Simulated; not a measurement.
`Cl[SiH]1C[SiH2]1` + H₂ → `C1[SiH2][SiH2]1` + HCl  (hydrogenolysis of the Si–Cl bond)

Calculated with an electronic-structure code (gas phase, PBE0-D4/def2-TZVP geometries, no zero-point term in ΔE). CCSD(T)/CBS adds triple-zeta CCSD(T) − MP2 to the extrapolated MP2 energy (def2 sets, frozen cores). This one scheme is used for every species. DFT in def2-TZVPP. B3LYP here is the variant with VWN-RPA as its local correlation; programs differ in this. HSE06 is defined as in plane-wave codes.

**Question.** Is it downhill or uphill in electronic energy at CCSD(T)/CBS, and by how much? (Estimate.)

**Answer.** The calculation gave: Uphill: ΔE = +0.73 eV.

**Question.** What do these levels give: r2SCAN-D4, ωB97X-V, PBE-QIDH, PBE, BLYP, r2SCAN, B3LYP, HSE06, CAM-B3LYP, CCSD/def2-SVP, CCSD/def2-TZVPP, HF/def2-QZVPP? (Estimate.)

**Answer.** The calculation gave: r2SCAN-D4 0.78, ωB97X-V 0.71, PBE-QIDH 0.72, PBE 0.70, BLYP 0.66, r2SCAN 0.77, B3LYP 0.66, HSE06 0.68, CAM-B3LYP 0.64, CCSD/def2-SVP 0.50, CCSD/def2-TZVPP 0.63, HF/def2-QZVPP 0.60 eV.

Largest T1 diagnostic among the species: 0.013.

The D4 term adds +0.08 eV with B3LYP and +0.04 eV with PBE0; it sums over pairs of atoms, weighted by their polarisabilities, and B3LYP, whose exchange is more repulsive, gets the larger term. In def2-TZVPP, CCSD(T) changes the Hartree–Fock value by +0.07 eV (the triples alone add +0.04 eV) and MP2 changes it by +0.18 eV.

Wall-clock times of runs on species here (2 to 9 atoms): CCSD(T)/def2-QZVPP single point (2 runs), 0.15 to 0.95 s each; r2SCAN-D4/def2-TZVPP single point (4 runs), 0.2 to 6 s each; PBE0-D4/def2-TZVP relaxation (4 runs), 0.15 to 36 s each; PBE0-D4/def2-TZVP vibrational analysis (4 runs), 0.15 s to 2.3 min each. They ran on 2 threads of AMD EPYC 7B13 or Arm Neoverse V2 (where recorded). Some hosts were shared with other jobs. The program was a development build.
